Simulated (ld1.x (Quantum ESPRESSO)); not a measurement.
# Cutoff test, hydrogen (H), RRKJ

```json
{"Element": "hydrogen (H)", "Generator": "ld1.x (Quantum ESPRESSO) 7.5", "Type": "norm-conserving RRKJ (Kleinman–Bylander form)", "Functional": "PBE", "Relativity": "non-relativistic", "Frozen core": "none", "Valence charge": "1", "Reference configuration": "1s1", "Partial waves": "2p channel at -0.05 Ry: rc 0.90 bohr; 1s (bound): rc 0.85 bohr", "Local potential": "the s channel", "Core correction": "none", "rho0": "0.01"}
```

The pseudo-atom Hamiltonian at the reference potential is diagonalised in spherical Bessel functions j_l(qr) that vanish at 20 bohr, with q² up to the cutoff. All-electron valence levels (Ry): 1s -0.4772.

Task: How do the lowest levels (Ry) of each channel move with the cutoff, and are there ghosts?

Result:

```tsv
cutoff (Ry)	p #1	s #1	d #1	d #2	f #1	Σ f·Δε (mRy)
8	0.0294	-0.4154	0.0773	0.1847	0.1194	61.8
15	0.0294	-0.4469	0.0773	0.1847	0.1194	30.3
25	0.0294	-0.4643	0.0773	0.1847	0.1194	12.9
40	0.0294	-0.4735	0.0773	0.1847	0.1194	3.7
55	0.0294	-0.4761	0.0773	0.1847	0.1194	1.1
80	0.0294	-0.4770	0.0773	0.1847	0.1194	0.2
400	0.0294	-0.4772	0.0773	0.1847	0.1194	0.0
```

Result: no extra level below or beside the all-electron valence levels (p, s, d, f tested); 10 mRy is reached at 30 Ry and 1 mRy at 60 Ry.

The run behind this took 1.3 s (wall time) on one thread (processor not recorded).
